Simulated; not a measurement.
Computed with an electronic-structure code on PBE0-D4/def2-TZVP structures; ΔE is electronic, products minus reactants. CBS: MP2 limit from def2 TZ/QZ plus the TZ coupled-cluster correction, frozen cores. For Ge outer-core shells are correlated without core-valence functions, which leaves a few kJ/mol of doubt a bond. Scalar relativity is left out up to krypton.

Consider the ligand exchange at a Zn–C bond: `F[CH]([SiH3])[ZnH]` + `[OH][GeH3]` → `[ZnH][O][GeH3]` + `FC[SiH3]`.

| species | CCSD(T)/CBS(def2) energy (Eh) |
| --- | --- |
| `F[CH]([SiH3])[ZnH]` | -2208.26193 |
| `[OH][GeH3]` | -2153.69723 |
| `[ZnH][O][GeH3]` | -3932.08723 |
| `FC[SiH3]` | -429.90570 |

Question: Work out ΔE.

Answer: ΔE = (-3932.08723) + (-429.90570) − (-2208.26193) − (-2153.69723) = -0.03377 Eh = -88.7 kJ/mol.

Largest T1 diagnostic among the species: 0.016.

From BLYP to BHLYP (50 % exact exchange), in def2-TZVPP and without D4, ΔE moves by −9.4 kJ/mol. In def2-TZVPP, CCSD(T) changes the Hartree–Fock value by +16.0 kJ/mol (the triples alone add +2.2 kJ/mol) and MP2 by +13.0 kJ/mol. Leaving LDA and LC-ωPBE aside and taking each functional with its dispersion term where it has one, the values, not all of them listed here, spread over 20.0 kJ/mol, from B2PLYP to revPBE-D4.

Wall-clock times of runs on species here (6 to 9 atoms): revPBE-D4/def2-TZVPP single point (4 runs), 0.35 to 2.4 s each; PBE0-D4/def2-TZVP vibrational analysis (4 runs), 11 s to 2.2 min each. They ran on 2 to 4 threads of various Arm Neoverse and Intel Xeon processors (where recorded). Some hosts were shared, so the times are rough. The program was a development build.
